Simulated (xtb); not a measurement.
BiI2 (SMILES [I][Bi+][I]), charge +1, singlet, at a GFN2-xTB geometry (such geometries of metal compounds can be far from the true shape).

Here is a job for xtb.
```
$ xtb mol.xyz --gfn 0 --chrg 1 --gbsa methanol --json

# file mol.xyz
3

Bi     0.86767310     0.43113642     0.27718616
I     -1.00884033     1.16616633    -1.52475723
I     -0.34996849    -1.84134224     1.09067324
```

Give the partial charges in atom order at the level GFN0-xTB with GBSA(methanol) run with xtb.

Bi1 0.81, I2 0.09, I3 0.09

What is the computed total energy (GFN0-xTB with GBSA(methanol))?

-15.968852 Ry

What HOMO-LUMO gap does GFN0-xTB with GBSA(methanol) give?

3.16 eV
